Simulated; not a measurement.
Calculated with an electronic-structure code (gas phase, PBE0-D4/def2-TZVP geometries, no zero-point term in ΔE). CCSD(T)/CBS adds triple-zeta CCSD(T) − MP2 to the extrapolated MP2 energy (def2 sets, frozen cores). Functionals use def2-TZVPP. B3LYP here is the variant with VWN-RPA as its local correlation; programs differ in this. HSE06 is defined as in plane-wave codes. Each species was taken in one conformer, which may not be the lowest. Close contacts that the SMILES don't draw, and that count in the energies: H···Al 1.92 Å in `[CH3][Al]1[BH][SiH2]1`; H···Al 1.90 Å in `[SiH3][Al]1[BH][SiH2]1`.

Reaction (formal exchange of groups at the Si–C bond): `NC(F)[SiH3]` + `[CH3][Al]1[BH][SiH2]1` → `[SiH3][Al]1[BH][SiH2]1` + `CC(N)F`

`NC(F)[SiH3]`:

Z-matrix (Å, degrees):
```
C
F 1 1.424
Si 1 1.905 2 107.5
N 1 1.404 2 112.9 3 -123.3
H 1 1.095 2 104.9 3 118.2
H 3 1.484 1 110.0 2 45.0
H 3 1.488 1 108.0 2 -75.0
H 3 1.485 1 109.4 2 165.8
H 4 1.010 1 113.5 2 64.1
H 4 1.011 1 113.8 2 -62.9
```

`[CH3][Al]1[BH][SiH2]1`:

Cartesian coordinates in Å:
```
C -0.477 -0.241 1.997
Al -0.481 0.125 0.084
B -0.750 0.575 -1.851
Si 1.026 0.049 -1.842
H 0.253 0.387 2.514
H -0.224 -1.285 2.195
H -1.461 -0.043 2.430
H -1.542 0.960 -2.644
H 1.329 -0.323 -0.358
H 2.326 -0.203 -2.525
```

`[SiH3][Al]1[BH][SiH2]1`:

Cartesian coordinates in Å:
```
Si -0.242 0.287 -2.272
Al -0.209 -0.542 0.034
B -0.256 -1.378 1.860
Si 0.464 0.287 2.228
H -0.784 -0.752 -3.190
H -1.099 1.501 -2.378
H 1.133 0.640 -2.720
H -0.557 -2.363 2.447
H 0.533 1.005 0.841
H 1.018 1.315 3.151
```

`CC(N)F`:

```xyz
10

C    -0.505    0.636   -0.813
C     0.411   -0.317   -0.092
N    -0.130   -0.749    1.135
F     1.652    0.341    0.080
H    -0.715    1.503   -0.181
H    -1.447    0.142   -1.055
H    -0.037    0.987   -1.732
H     0.643   -1.193   -0.706
H    -0.360    0.029    1.739
H     0.490   -1.380    1.624
```

```tsv
level	ΔE (kJ/mol)	difference from CCSD(T)/CBS
LDA (SPW92)	-24.9	-7.5
PBE-D4	-21.8	-4.4
revPBE-D4	-20.8	-3.4
BLYP-D4	-10.0	7.4
r2SCAN-D4	-17.7	-0.3
B97M-V	-21.7	-4.3
PBE0-D4	-24.4	-7.0
B3LYP-D4	-13.2	4.2
r2SCAN0-D4	-20.2	-2.8
HSE06-D4	-24.5	-7.1
BHLYP-D4	-16.3	1.1
CAM-B3LYP-D4	-11.8	5.6
ωB97X-V	-16.2	1.2
ωB97M-V	-7.6	9.8
B2PLYP	-14.2	3.2
PBE-QIDH	-22.5	-5.1
PBE	-22.5	-5.1
revPBE	-21.8	-4.4
BLYP	-11.6	5.8
r2SCAN	-17.9	-0.5
PBE0	-24.9	-7.5
B3LYP	-14.3	3.1
r2SCAN0	-20.3	-2.9
HSE06	-25.0	-7.6
BHLYP	-16.7	0.7
CAM-B3LYP	-12.2	5.2
LC-ωPBE	-16.4	1.0
HF/def2-SVP	-29.1	-11.7
MP2/def2-SVP	-26.6	-9.2
CCSD/def2-SVP	-32.7	-15.3
CCSD(T)/def2-SVP	-33.3	-15.9
HF/def2-TZVPP	-21.8	-4.4
SCS-MP2/def2-TZVPP	-14.9	2.5
CCSD/def2-TZVPP	-20.8	-3.4
CCSD(T)/def2-TZVPP	-20.9	-3.5
HF/def2-QZVPP	-21.0	-3.6
MP2/def2-QZVPP	-11.5	5.9
SCS-MP2/def2-QZVPP	-12.5	4.9
MP2/CBS(def2)	-10.3	7.1
CCSD/CBS(def2)	-17.3	0.1
CCSD(T)/CBS	-17.4	0
```

Largest T1 diagnostic among the species: 0.016.

At CCSD(T), def2-SVP lies −15.9 kJ/mol from the extrapolated value and def2-TZVPP −3.5 kJ/mol. From BLYP to BHLYP (50 % exact exchange), in def2-TZVPP and without D4, ΔE moves by −5.1 kJ/mol.

CCSD(T)/CBS has its own doubt, a few kJ/mol and more with outer-core shells, so smaller differences from it don't rank the levels.

Wall times of runs on species here (10 atoms): revPBE-D4/def2-TZVPP single point (4 runs), 2.1 to 3 s each; CCSD(T)/def2-SVP single point (4 runs), 2.5 to 4.2 s each; CAM-B3LYP-D4/def2-TZVPP single point (4 runs), 3.5 to 5 s each; r2SCAN0-D4/def2-TZVPP single point (4 runs), 5.5 to 7.5 s each; MP2/def2-QZVPP single point (4 runs), 23 to 29 s each; PBE0-D4/def2-TZVP vibrational analysis (4 runs), 1.9 to 2.9 min each. They ran on 2 threads of Arm Neoverse V1 or Arm Neoverse V2. The hosts were shared, and the program was a development build.
